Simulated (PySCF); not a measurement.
PySCF calculation with shieldings: GIAO PBE0/pcSseg-1 and GFN2-xTB structure; no relativistic terms, one computed conformer, one averaged value for each set of equivalent atoms, isolated molecule.

Shifts are taken against calculated references (same method and geometry level): 1H (σ = 31.72 ppm) and 13C (σ = 186.93 ppm) against TMS. Shifts are as computed. Against solution values, carbons near 30 ppm lie about +3 ppm off and those near 130 ppm about +5 ppm; carbons on Cl a further +6 ppm. Of 1309 compounds with measured shifts, 239 miss one by over three times the rms of a fit or turn the order of signals round; such compounds aren't used in these exercises. Carbons bonded to Cl come out too deshielded. OH and NH positions are gas-phase values without hydrogen bonding to other molecules.

(1) Order these molecules by the shift of their most shielded carbon-bound hydrogen, lowest δ first.
A. N#C/C=C(/F)[SiH2]C#N
B. C=C([SiH2]CCl)C(F)(F)F
C. CN[Si@@H](N)O[SiH3]
D. CO[Si@@H](N)[SiH2]N

(2) Order these molecules by the shift of their most shielded carbon, lowest δ first.
A. CO[Si@@H](N)[SiH2]N
B. N#C[SiH2]/C=C(/F)C#N
C. CN[Si@@H](N)O[SiH3]
D. N#C/C=C(/F)[SiH2]C#N

(3) How many 13C and 1H signals does each give (equivalence by symmetry and fast rotation, but not about amide C–N or C=N bonds)? `N#C/C=C(/F)[SiH2]C#N`, `C=C([SiH2]CCl)C(F)(F)F`, `N#C[SiH2]/C=C(/F)C#N`, `CN[Si@@H](N)O[SiH3]`, `CN([SiH3])[SiH2]/N=C/CC#N`, `CO[Si@@H](N)[SiH2]N`

Results:

(1) C (2.80 ppm, hydrogen on a methyl carbon bonded to N), B (3.17 ppm, hydrogen on an sp3 CH2 bonded to Cl and Si), D (4.03 ppm, hydrogen on a methyl carbon bonded to O), A (6.13 ppm, hydrogen on an alkene CH).

(2) C (30.3 ppm, methyl carbon bonded to N), A (53.8 ppm, methyl carbon bonded to O), D (107.9 ppm, alkene CH), B (116.6 ppm, nitrile carbon).

(3) N#C/C=C(/F)[SiH2]C#N: 4 C, 2 H; C=C([SiH2]CCl)C(F)(F)F: 4 C, 4 H; N#C[SiH2]/C=C(/F)C#N: 4 C, 2 H; CN[Si@@H](N)O[SiH3]: 1 C, 5 H; CN([SiH3])[SiH2]/N=C/CC#N: 4 C, 5 H; CO[Si@@H](N)[SiH2]N: 1 C, 6 H.

Cost: 6 timed runs behind this (PBE0/pcSseg-1 NMR shielding; inputs of 11 to 20 atoms) took 21 s to 1.7 min of wall time each (median 36 s), on one thread of Arm Neoverse N1 or Arm Neoverse V2. The hosts were shared with other jobs.
